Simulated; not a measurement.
The aim was a calculation of HCl$_{3}$OTi, singlet, at a GFN2-xTB geometry (such geometries of metal compounds can be far from the true shape) with BLYP/3-21G.

The input:
Input:
```yaml
crystal:
  periodic: [false, false, false]
  atoms:
    - {symbol: Ti, position_ang: [-0.31898315, 0.16422268, 0.01665685]}
    - {symbol: Cl, position_ang: [1.28654172, 1.40077087, -0.62802818]}
    - {symbol: Cl, position_ang: [0.36942043, -0.63338132, 1.86390039]}
    - {symbol: Cl, position_ang: [-0.24047436, -1.49612771, -1.30978699]}
    - {symbol: O, position_ang: [-1.79928869, 0.92633109, 0.09395633]}
    - {symbol: H, position_ang: [-2.65135360, 1.36500122, 0.13844996]}
basis:
  gaussian:
    orbitals: 3-21G.json
hamiltonian:
  xc: blyp
magnetization: {spin_polarized: true, initial_magnetization: 2}
```
The basis file holds 3-21G in the JSON format of the Basis Set Exchange.

What the program printed (banner, timings and long lists left out):

```
Functional definition: BLYP
1019 factors; their error is unknown
mean field evaluation 1: about -62440.6035 eV, gradient 4.0e1 eV
mean field evaluation 2: about -62369.8716 eV, gradient 1.3e2 eV
mean field evaluation 4: about -62435.4011 eV, gradient 4.8e1 eV
mean field evaluation 8: about -62445.9945 eV, gradient 8.7e-3 eV
mean field evaluation 16: about -62445.9082 eV, gradient 1.3e-4 eV
mean field evaluation 32: about -62445.8839 eV, gradient 3.6e-1 eV
mean field evaluation 64: about -62445.7263 eV, gradient 1.7e-3 eV
mean field evaluation 96: about -62445.9108 eV, gradient 1.0e0 eV
mean field evaluation 128: about -62445.9081 eV, gradient 1.7e-1 eV
mean field evaluation 160: about -62445.0170 eV, gradient 2.8e0 eV
mean field evaluation 192: about -62445.8541 eV, gradient 1.1e0 eV
mean field -62445.90821442 eV, -2294.8447995232 hartree, gradient 7.9e-7 eV, S^2 2.001609; 8 other end points of the search recorded, 0 dependent functions left out
reference -62445.90865429 eV, -2294.8448156880 hartree; 42, 40 occupied and 37, 39 virtual orbitals, 1019 factors
Total energy: -62445.90865429 eV, -2294.8448156880 hartree
```

Diagnose this run.

2 unpaired electrons were typed, another state of the same parity. The run ends without an error, but with the wrong result: -2294.84482 Eh against -2295.01234 Eh for the correct input (105.1 kcal/mol). Signs: <S^2> 2.00 in place of 0.00. Mend: 0.
```diff
   xc: blyp
-magnetization: {spin_polarized: true, initial_magnetization: 2}
```
